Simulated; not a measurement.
Values are calculated unless marked as measured or tabulated.
Species: Sg3+. Configuration: [Rn] 5f13.5 6d3.5 (fractional occupations, a model configuration).

Level of theory: Dirac Kohn-Sham, PBEsol, spin-unpolarised, spherical densities, point nucleus; open shells are shared between the two j in proportion to 2j + 1 (a radial shooting solver on a logarithmic mesh with Libxc functionals).

Energy parts (eV):
| part | energy |
|---|---|
| total | -1110670.58 |
| kinetic | 1519131.56 |
| electron-nucleus | -3012757.92 |
| Hartree | 399821.19 |
| exchange-correlation | -16865.40 |

Orbitals (lengths in bohr, moments of r in powers of bohr):
orbital,occ.,eigenvalue (eV),<r>,<r^4>
1s1/2,2,-165920.8,0.01082,8.686e-08
2s1/2,2,-32857.76,0.04452,0.00001086
2p1/2,2,-31786.46,0.03520,5.911e-06
2p3/2,4,-23794.22,0.04758,0.00001510
3s1/2,2,-8677.468,0.1172,0.0003888
3p1/2,2,-8198.749,0.1092,0.0003213
3p3/2,4,-6289.962,0.1313,0.0006326
3d3/2,4,-5592.124,0.1122,0.0003855
3d5/2,6,-5245.492,0.1184,0.0004609
4s1/2,2,-2415.808,0.2522,0.007425
4p1/2,2,-2193.299,0.2487,0.007315
4p3/2,4,-1661.632,0.2899,0.01320
4d3/2,4,-1328.251,0.2821,0.01281
4d5/2,6,-1238.009,0.2934,0.01485
4f5/2,6,-798.9809,0.2738,0.01286
4f7/2,8,-773.0821,0.2792,0.01378
5s1/2,2,-609.8644,0.5052,0.1136
5p1/2,2,-515.2894,0.5175,0.1283
5p3/2,4,-369.8961,0.6015,0.2337
5d3/2,4,-235.9229,0.6461,0.3328
5d5/2,6,-214.8487,0.6731,0.3925
6s1/2,2,-120.7359,1.075,2.354
6p1/2,2,-90.0661,1.170,3.434
6p3/2,4,-64.0144,1.414,7.372
5f5/2,5.78571,-62.1136,0.8438,1.280
5f7/2,7.71429,-58.3422,0.8663,1.439
6d3/2,1.4,-31.1378,1.888,26.17
6d5/2,2.1,-29.1418,1.989,32.14

The highest occupied level is 6d5/2 at -29.142 eV. Summed over all electrons, <r^2> = 52.44 bohr^2, which gives a Langevin (diamagnetic) susceptibility term of -41.5 x 10^-6 cm^3/mol. The density falls to 0.001 e/bohr^3 at r = 3.66 bohr.

The run behind this took 0.33 s of wall time on one thread (processor not recorded).
